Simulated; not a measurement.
Es59+, 40 electrons, occupied as [Kr] 4d4. Calculated with a radial shooting solver on a logarithmic mesh with Libxc functionals: scalar-relativistic Kohn-Sham, BLYP, spin-polarised, spherical densities, finite nucleus; open shells are filled with parallel spins first (spin-orbit coupling, left out, can overturn this in heavy ions); Fermi nuclear charge, rms radius 5.85 fm (estimated from 0.836 A^(1/3) + 0.57 fm).

Normalised radial functions P(r) = r R(r), r in bohr:

| r | 3d down | 4s up | 4s down |
|---|---|---|---|
| 0.001875 | 0.0008 | 0.5612 | 0.5613 |
| 0.002384 | 0.0015 | 0.6171 | 0.6172 |
| 0.003006 | 0.0027 | 0.6618 | 0.6619 |
| 0.003821 | 0.0050 | 0.6899 | 0.6899 |
| 0.004858 | 0.0094 | 0.6875 | 0.6876 |
| 0.006127 | 0.0171 | 0.6423 | 0.6424 |
| 0.007788 | 0.0316 | 0.5352 | 0.5353 |
| 0.009901 | 0.0576 | 0.3521 | 0.3521 |
| 0.01249 | 0.1019 | 0.0965 | 0.0965 |
| 0.01587 | 0.1802 | -0.2377 | -0.2378 |
| 0.02018 | 0.3111 | -0.6001 | -0.6002 |
| 0.02545 | 0.5116 | -0.8968 | -0.8970 |
| 0.03235 | 0.8219 | -1.0257 | -1.0257 |
| 0.04113 | 1.2535 | -0.8403 | -0.8401 |
| 0.05186 | 1.7715 | -0.2996 | -0.2991 |
| 0.06593 | 2.3387 | 0.5272 | 0.5278 |
| 0.08315 | 2.7801 | 1.2546 | 1.2551 |
| 0.1057 | 2.9408 | 1.4335 | 1.4333 |
| 0.1344 | 2.6649 | 0.6878 | 0.6860 |
| 0.1695 | 2.0187 | -0.6994 | -0.7027 |
| 0.2154 | 1.1977 | -1.9995 | -2.0009 |
| 0.2739 | 0.5276 | -2.3266 | -2.3251 |
| 0.3454 | 0.1674 | -1.6805 | -1.6798 |
| 0.4391 | 0.0321 | -0.7543 | -0.7556 |
| 0.5582 | 0.0034 | -0.1993 | -0.2006 |
| 0.7039 | 0.0002 | -0.0303 | -0.0308 |
| 0.8948 | 0.0000 | -0.0020 | -0.0021 |

3d down: eigenvalue -7676.0 eV, 0 radial nodes, <r> = 0.124 bohr, 90 % of the charge inside 0.191 bohr. 4s up: eigenvalue -4728.3 eV, 3 radial nodes at r = 0.0134, 0.0569, 0.152 bohr, <r> = 0.263 bohr, 90 % of the charge inside 0.373 bohr. 4s down: eigenvalue -4711.3 eV, 3 radial nodes at r = 0.0134, 0.0569, 0.152 bohr, <r> = 0.263 bohr, 90 % of the charge inside 0.373 bohr.

Timing: the calculation behind this took 0.26 s of wall time on one thread (processor not recorded).
